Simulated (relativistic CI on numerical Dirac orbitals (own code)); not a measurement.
# Level scheme of Rn40+

These numbers are calculated, not measured: Dirac-Coulomb-Breit CI, separate exchange-only KLI orbitals for each configuration, model QED, unscaled Slater integrals (own radial code, finite nucleus).

CI space (outside the closed core [Ar] 3d10): 4s²4p⁶4d¹⁰, 4s²4p⁶4d⁹4f, 4s²4p⁵4d¹⁰4f, 4s4p⁶4d¹⁰4f, 4s²4p⁶4d⁹5s, 4s²4p⁶4d⁹5p, 4s²4p⁶4d⁹5d, 4s²4p⁵4d¹⁰5s, 4p⁶4d¹⁰4f², 4p⁶4d⁹4f³, 4p⁵4d¹⁰4f³, 4p⁶4d⁹4f²5s, 4p⁶4d⁹4f²5p, 4p⁶4d⁹4f²5d. Double excitations out of closed p, d and f shells are left out; levels of such configurations are missing from the list, as are those of other unlisted configurations, and high levels can miss mixing partners. These lack a partner that the ground configuration has and come out too high: 4s²4p⁵4d¹⁰5s.

```csv
No.,Configuration,Term,J,E (10³ cm⁻¹),%,Landé g,Lifetime (s)
1,4s²4p⁶4d¹⁰,¹S,0,0.0,100,,
2,4s²4p⁶4d⁹4f,³P°,0,2009.0,100,,
3,4s²4p⁶4d⁹4f,³P°,1,2038.5,79,1.280,2.97e-08
4,4s²4p⁶4d⁹4f,³H°,5,2080.7,57,1.020,
5,4s²4p⁶4d⁹4f,³D°,2,2085.7,52,1.149,8.73e-05
6,4s²4p⁶4d⁹4f,³F°,3,2115.0,58,1.079,3.44e-03
7,4s²4p⁶4d⁹4f,³G°,4,2122.3,48,1.022,2.48e-03
8,4s²4p⁶4d⁹4f,³H°,6,2143.6,100,1.162,3.17e-04
9,4s²4p⁶4d⁹4f,¹D°,2,2154.4,51,1.071,7.13e-06
10,4s²4p⁶4d⁹4f,³F°,4,2194.1,65,1.150,1.49e-04
11,4s²4p⁶4d⁹4f,³G°,5,2212.1,80,1.156,1.02e-04
12,4s²4p⁶4d⁹4f,³D°,3,2220.5,45,1.113,5.16e-05
13,4s²4p⁶4d⁹4f,³D°,1,2260.2,75,0.724,4.16e-12
14,4s²4p⁶4d⁹4f,³H°,4,2374.8,79,0.838,2.53e-06
15,4s²4p⁶4d⁹4f,¹D°,2,2393.5,46,0.924,2.33e-06
16,4s²4p⁶4d⁹4f,³D°,2,2444.1,48,1.170,2.68e-06
17,4s²4p⁶4d⁹4f,³G°,3,2447.1,71,0.822,2.17e-06
18,4s²4p⁶4d⁹4f,¹H°,5,2472.3,42,1.041,2.08e-06
19,4s²4p⁶4d⁹4f,³F°,3,2502.7,36,1.131,2.14e-06
20,4s²4p⁶4d⁹4f,³G°,4,2511.2,48,1.067,2.21e-06
21,4s²4p⁶4d⁹4f,¹P°,1,2781.0,95,0.981,1.22e-13
22,4s²4p⁵4d¹⁰4f,³D,1,4238.0,100,0.494,5.97e-13
23,4s²4p⁵4d¹⁰4f,³D,2,4282.4,68,1.003,5.88e-13
24,4s²4p⁵4d¹⁰4f,³G,4,4285.7,56,1.033,5.84e-13
25,4s²4p⁵4d¹⁰4f,³F,3,4316.7,54,1.008,5.78e-13
26,4s²4p⁵4d¹⁰4f,³G,5,4345.8,100,1.195,5.89e-13
27,4s²4p⁵4d¹⁰4f,¹F,3,4378.6,48,1.124,5.89e-13
28,4s²4p⁵4d¹⁰4f,³F,4,4412.2,69,1.171,5.74e-13
29,4s²4p⁵4d¹⁰4f,¹D,2,4435.3,64,0.935,6.15e-13
30,4s²4p⁶4d⁹5s,³D,3,4935.4,100,1.328,1.37e-08
```

Energies count from the lowest computed level; ° marks odd parity; lifetimes are radiative, by E1, M1, E2, M2, E3 decay to levels of this space only; some are left blank where a channel outside the calculation adds to the decay or the decay crosses a small, uncertain gap.

The mean weight of the leading LS term, summed over parents, in these 30 levels is 68 %, and that of the leading jj configuration (from the same eigenvectors) 94 %, so jj coupling describes them better and the LS labels are nominal.

At this charge energies of transitions that change n are usually good to better than 1 %, and those within a shell (Δn = 0) to a few per cent.

LS names give the leading component of a level, which can be under half, so a name can repeat, a term be missing and a line seem to break the LS rules.

The run behind this took 3 s on one thread of Arm Neoverse N1. The host was shared, so the time is rough.
